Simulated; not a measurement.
Polarisability of the radium ion Ra2+, [Rn], at imaginary frequency. Method: scalar-relativistic Kohn-Sham, exchange-only LDA, spin-polarised, spherical densities, finite nucleus; Fermi nuclear charge, rms radius 5.7211 fm; computed with a radial shooting solver on a logarithmic mesh with Libxc functionals. Response by self-consistent Sternheimer equations with the Hartree and adiabatic exchange-only LDA kernel, the relativistic mass of each level held fixed and spin-orbit coupling left out.

w (hartree)  alpha1(iw) (bohr^3)  alpha2(iw) (bohr^5)
0.00266                    14.11                71.21
0.0143                     14.11                71.19
0.0360                     14.08                71.09
0.0697                     13.99                70.75
0.118                      13.78                69.90
0.186                      13.33                68.06
0.280                      12.46                64.49
0.413                      11.02                58.23
0.605                      8.945                48.65
0.892                      6.507                36.35
1.35                       4.199                23.51
2.12                       2.410                12.78
3.59                       1.195                5.620
6.94                      0.4522                1.825
17.5                      0.1054               0.3319

Static values: alpha1 = 14.11 bohr^3 (2.091 angstrom^3; uncoupled 24.21), alpha2 = 71.21 bohr^5, alpha3 = 704.1 bohr^7. C6 = 127.3, C8 = 3345, triple-dipole C9 = 1281 atomic units. One-pole (London) frequency 4 C6 / (3 alpha1^2) = 0.852 hartree, against 1.009 for minus the highest occupied eigenvalue.

Time and hardware: the run behind this took 2.1 s (wall time) on one thread (processor not recorded).
